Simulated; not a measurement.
Compare A (`CB1N[SiH2]1`) with its isomer B (`B[SiH2]C=N`).

Computed with an electronic-structure code on PBE0-D4/def2-TZVP structures; ΔE is electronic, products minus reactants. CBS: MP2 limit from def2 TZ/QZ plus the TZ coupled-cluster correction, frozen cores. DFT in def2-TZVPP. B3LYP here is the variant with VWN-RPA as its local correlation; programs differ in this. One conformer a species, not always the lowest.

A:

Z-matrix (Å, degrees):
```
C
B 1 1.552
H 1 1.094 2 110.4
H 1 1.094 2 110.2 3 116.8
H 1 1.093 2 113.1 3 -121.7
N 2 1.382 1 138.8 3 122.9
Si 2 1.940 1 160.1 3 -57.4
H 6 1.009 2 137.6 1 -0.1
H 7 1.488 2 125.6 1 -89.7
H 7 1.487 2 125.6 1 90.2
```

B:

```xyz
10

B    -0.895   -0.697   -1.579
Si    0.258   -0.647    0.063
C     0.578    1.124    0.660
N     0.306    1.586    1.810
H    -0.729    0.112   -2.444
H    -1.734   -1.530   -1.752
H     1.563   -1.248   -0.356
H    -0.264   -1.403    1.236
H     1.027    1.834   -0.047
H    -0.110    0.869    2.410
```

(1) Which isomer does CCSD(T)/CBS put lower? Give the gap. (An estimate is asked.)

(2) Give E(B) − E(A) in kcal/mol with BLYP-D4, CCSD/def2-TZVPP, MP2/def2-TZVPP, B3LYP-D4, ωB97M-V, PBE0-D4, B3LYP. (Estimate.)

(3) Does the order hold for the free energy at 298.15 K (harmonic terms from PBE0-D4)? (Best estimate.)

Largest T1 diagnostic: 0.014.

Results:

(1) The program gave: A, by 56.5 kcal/mol.

(2) Computed: BLYP-D4 52.4, CCSD/def2-TZVPP 54.8, MP2/def2-TZVPP 60.3, B3LYP-D4 54.9, ωB97M-V 58.6, PBE0-D4 60.0, B3LYP 54.9. None reverses the order clearly.

(3) The program gave: Yes: G(B) − G(A) = +52.3 kcal/mol, for one conformer each.

From BLYP to BHLYP (50 % exact exchange), in def2-TZVPP and without D4, E(B) − E(A) moves by +3.1 kcal/mol. In def2-TZVPP, CCSD(T) changes the Hartree–Fock value by +7.5 kcal/mol (the triples alone add +0.6 kcal/mol) and MP2 changes it by +12.4 kcal/mol.

Wall times of runs on species here (10 atoms): BLYP-D4/def2-TZVPP single point (2 runs), 2 to 2.4 s each; PBE0-D4/def2-TZVPP single point (2 runs), 2.6 to 2.8 s each; B97M-V/def2-TZVPP single point (2 runs), 10 to 11 s each; wB97M-V/def2-TZVPP single point (2 runs), 11 to 12 s each; CCSD(T)/def2-TZVPP single point (2 runs), 63 to 74 s each; PBE0-D4/def2-TZVP vibrational analysis (2 runs), 2 min each. They ran on 2 threads of Arm Neoverse V2. The hosts were shared, so the times are rough. The program was a development build.
